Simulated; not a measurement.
The gradient vanishes at this geometry of H8OSi3, a water adduct of the silylene HSi–SiH2–SiH3. It was reached from a start meant as the silanol HO–SiH2–SiH2–SiH3, but with the positions of O and its neighbouring Si exchanged.

```xyz
12

O      1.2051     0.8384     1.4751
Si     2.2077     0.2308    -0.2117
Si     0.4010    -1.2554    -0.7485
Si    -1.6148    -0.1714    -0.2072
H      1.4756     1.3120    -1.0366
H      0.2255     0.9168     1.3119
H      1.5305     1.7118     1.7602
H      0.3568    -1.5205    -2.2264
H      0.4086    -2.5914    -0.0621
H     -2.7554    -0.9856     0.3220
H     -2.1041     0.7092    -1.3129
H     -1.3364     0.8054     0.9362
```
Charge 0, spin multiplicity 1.

Question: Is this stationary point a minimum or a saddle point for PBE/def2-TZVP, restricted as run? Give the evidence from the Hessian.

Answer: Minimum. Vibrational wavenumbers (cm⁻¹): 77, 131, 155, 189, 307, 323, 341, 361, 410, 428, 501, 583, 600, 618, 710, 724, 782, 869, 886, 895, 955, 1553, 1921, 1977, 2122, 2133, 2147, 2169, 3254, 3702. Another start of this set ends 203.5 kJ/mol lower at this level (the intended structure, SMILES O[SiH2][SiH2][SiH3]; C1).
